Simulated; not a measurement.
Born–Oppenheimer molecular dynamics of F3H3OSi (8 atoms, charge 0, multiplicity 1). It starts at the highest image of a converged band. Of that band: Neighbouring images differ by up to 1.9 eV, so the band resolves the path poorly. A vibrational analysis at the climbing image gives one clearly imaginary mode, 1359i cm⁻¹: a first-order saddle point.

Level of theory: RKS B3LYP/def2-SVP.

| Property | Result |
| --- | --- |
| ensemble | NVE (velocity Verlet) |
| time step | 0.5 fs |
| steps asked | 200 |
| starting velocities drawn for | 300 K |
| seed | 2982 |

First frame:

```xyz
8
Properties=species:S:1:pos:R:3
Si -0.269 0.032 -0.119
H -0.060 0.758 1.389
F 1.154 -0.704 0.086
F -0.258 1.469 -0.844
F -0.834 -0.896 -1.333
O -1.703 -0.355 0.908
H -2.284 -1.136 0.915
H -1.008 0.203 1.631
```

Question: What does the run give?

Answer: All steps were run.

```yaml
steps_done: 200
time_covered: 100 fs
mean_temperature_over_the_second_half: 2240 K
spread_of_the_potential_energy_over_the_second_half: 30.0 meV per atom
mean_potential_energy_of_the_second_half_above_the_start: -188.0 meV per atom
```

The conserved energy stayed within 0.065 meV per atom of its start (net change 0.042 meV per atom), so the integration is sound. The kinetic energy rose, since the run started high on the potential surface and went downhill. It ends in pieces (F3HOSi + H2), so much of that is their flight and rotation, not heat. A run of 0.1 ps of so small a system gives no equilibrium averages. The orbitals stay closed-shell, which can raise the energy where a bond breaks towards radicals; this wasn't checked here.

Question: What happens to the structure?

Answer: Between its relaxed ends the band would form Si1–O6, H2–H8 and break Si1–H2, O6–H8. These pairs go: Si1–O6 1.81 → 1.58 Å, H2–H8 1.12 → 0.77 Å, Si1–H2 1.69 → 9.22 Å, O6–H8 1.15 → 10.00 Å. In the last frame they stand as after the step (other bonds may differ from the relaxed reactants and products). It ends as F3HOSi + H2. Pairs count as bonded within 1.25 times the sum of covalent radii (0.12 Å more for H–H). This is one draw of velocities; another would differ in detail.

Question: How do temperature and energy run in time?

Answer: 
| time (fs) | T (K) | potential energy less start (eV) | conserved less start (meV/atom) |
| --- | --- | --- | --- |
| 0 | 300 | 0.000 | 0.00 |
| 3 | 238 | 0.048 | 0.02 |
| 6 | 161 | 0.109 | 0.04 |
| 9 | 157 | 0.111 | 0.04 |
| 12 | 216 | 0.065 | 0.04 |
| 15 | 383 | -0.064 | 0.06 |
| 18 | 790 | -0.380 | 0.03 |
| 21 | 1329 | -0.798 | -0.02 |
| 24 | 1756 | -1.130 | -0.02 |
| 27 | 2022 | -1.335 | 0.00 |
| 30 | 2191 | -1.467 | 0.01 |
| 33 | 2343 | -1.584 | 0.03 |
| 36 | 2541 | -1.738 | 0.02 |
| 39 | 2746 | -1.897 | -0.01 |
| 42 | 2828 | -1.961 | -0.01 |
| 45 | 2749 | -1.899 | 0.01 |
| 48 | 2593 | -1.778 | 0.01 |
| 51 | 2407 | -1.634 | 0.01 |
| 54 | 2200 | -1.474 | 0.02 |
| 57 | 2015 | -1.330 | 0.03 |
| 60 | 1884 | -1.228 | 0.03 |
| 63 | 1799 | -1.163 | 0.02 |
| 66 | 1765 | -1.136 | 0.03 |
| 69 | 1832 | -1.188 | 0.04 |
| 72 | 2007 | -1.324 | 0.02 |
| 75 | 2204 | -1.477 | 0.01 |
| 78 | 2370 | -1.605 | 0.01 |
| 81 | 2510 | -1.714 | 0.01 |
| 84 | 2608 | -1.790 | 0.01 |
| 87 | 2652 | -1.824 | 0.01 |
| 90 | 2667 | -1.836 | 0.01 |
| 93 | 2619 | -1.799 | -0.01 |
| 96 | 2417 | -1.642 | 0.00 |
| 99 | 2117 | -1.409 | 0.03 |

Time of the run: 4.9 min on 2 threads of Arm Neoverse V1 (shared host), peak memory 0.17 GiB.
